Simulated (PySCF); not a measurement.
A mixed set of molecules.

All values: B3LYP/def2-SVPD (PySCF) at PBE0-D3(BJ)/def2-SVP geometries, gas phase, one conformer each. Core orbitals are frozen in the response; Δα² is half the sum of the squared differences of the principal polarisabilities. Atoms past krypton carry effective core potentials. The calculation is non-relativistic apart from the core potentials, for arsenic too.

Question: Rank by HOMO–LUMO gap, highest first.
A. `C1=CC1=Cc1ccccc1`
B. `[F][Cu]<-[AsH3]`
C. `CS[SiH]1[SiH2][SiH2][SiH2]1`
D. `NB(NC)N`

Answer: D (6.02 eV), B (5.79 eV), C (5.51 eV), A (4.10 eV).

Question: Rank by HOMO energy, highest first.
A. `[F][Cu]<-[AsH3]`
B. `CNB(N)N`
C. `CS[SiH]1[SiH2][SiH2][SiH2]1`
D. `C1=CC1=Cc1ccccc1`
E. `CC[c-]12->[Hf+]345([Cl])([Cl])([Cl])<-[cH]([cH]->3[cH]->41)[cH]->52`

Answer: D (-5.30 eV), B (-5.99 eV), C (-6.62 eV), A (-7.00 eV), E (-7.52 eV).

Question: Rank by dipole moment, highest first.
A. `[CH3:1][S:2][SiH:3]1[SiH2:4][SiH2:5][SiH2:6]1` with C1–S2–Si3–Si4 155°, S2–Si3–Si4–Si5 -78°, Si3–Si4–Si5–Si6 -25°, Si4–Si5–Si6–Si3 25°, S2–Si3–Si6–Si5 74°
B. `CC[c-]12->[Hf+]345([Cl])([Cl])([Cl])<-[cH]([cH]->3[cH]->41)[cH]->52` (Hf(C5H4Et)Cl3)
C. `[CH:1]1=[CH:2][C:3]1=[CH:4][c:5]1[cH:6][cH:7][cH:8][cH:9][cH:10]1` with C3–C4–C5–C6 180°
D. Cu(AsH3)F, `[F][Cu]<-[AsH3]`
E. `CNB(N)N`

Answer: D (7.48 D), B (4.53 D), C (3.19 D), A (1.29 D), E (0.31 D).

All values together:

```
                                                             SMILES    formula  μ (D)  HOMO (eV)  LUMO (eV)  α (Å³)  Δα (Å³)  electrons  α per electron (Å³)  ΔSCF removal energy (eV)
CC[c-]12->[Hf+]345([Cl])([Cl])([Cl])<-[cH]([cH]->3[cH]->41)[cH]->52  C7H9Cl3Hf   4.53      -7.52      -1.95   23.14     4.13        174                0.133                         –
                                                            CNB(N)N     CH8BN3   0.31      -5.99       0.03    8.10     2.67         40                0.203                         –
                                                    [F][Cu]<-[AsH3]    AsCuFH3   7.48      -7.00      -1.21    8.02     3.30         74                0.108                         –
                                                   C1=CC1=Cc1ccccc1      C10H8   3.19      -5.30      -1.19   18.32    16.13         68                0.269                      7.10
                                        CS[SiH]1[SiH2][SiH2][SiH2]1   CH10SSi4   1.29      -6.62      -1.11   22.95     4.68         88                0.261                      8.48
```

Conformers: `CC[c-]12->[Hf+]345([Cl])([Cl])([Cl])<-[cH]([cH]->3[cH]->41)[cH]->52` (singlet state); `[CH:1]1=[CH:2][C:3]1=[CH:4][c:5]1[cH:6][cH:7][cH:8][cH:9][cH:10]1` with C3–C4–C5–C6 180°; `[CH3:1][S:2][SiH:3]1[SiH2:4][SiH2:5][SiH2:6]1` with C1–S2–Si3–Si4 155°, S2–Si3–Si4–Si5 -78°, Si3–Si4–Si5–Si6 -25°, Si4–Si5–Si6–Si3 25°, S2–Si3–Si6–Si5 74°.

A dash marks a removal energy that wasn't run or isn't settled.

Timing: 5 timed runs behind this (TDDFT B3LYP/def2-SVPD; inputs of 6 to 20 atoms) needed 11 s to 4.4 min of wall time each (median 3.4 min), on one thread of AMD EPYC or Arm Neoverse V2 (where recorded). Some hosts were shared with other jobs.
